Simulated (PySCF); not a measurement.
Excitations are Tamm–Dancoff values on a coarser integration grid.

H6GeOSi, SMILES `O[SiH2][GeH3]` (charge 0, multiplicity 1)

Calculation: TPSSh-D3(BJ)/def2-TZVPD // CAM-B3LYP-D3(BJ)/def2-TZVPD in PySCF.

| Item | Value |
|---|---|
| HOMO | -7.23 eV |
| dipole moment | 1.09 D |
| LUMO | -0.86 eV |
| HOMO–LUMO gap | 6.37 eV |
| S1 excitation (TDA) | 5.93 eV |
| S1 oscillator strength | 0.009 |
| T1 excitation (TDA) | 5.40 eV |
| S1–T1 gap (TDA) | 0.53 eV |
| total energy | -2445.4038 Ha |
| cost | about 10 core-minutes (a rough figure) |

```xyz
9

O     -1.8817     0.8783    -0.0946
Si    -0.9302    -0.4702    -0.1149
Ge     1.3872     0.0689    -0.0430
H     -1.8295     1.4865     0.6444
H     -1.2458    -1.3627     1.0272
H     -1.2632    -1.1661    -1.3725
H      1.7084     0.8974     1.2098
H      2.2405    -1.2051     0.0087
H      1.8172     0.8854    -1.2668
```
Charge 0, spin multiplicity 1.
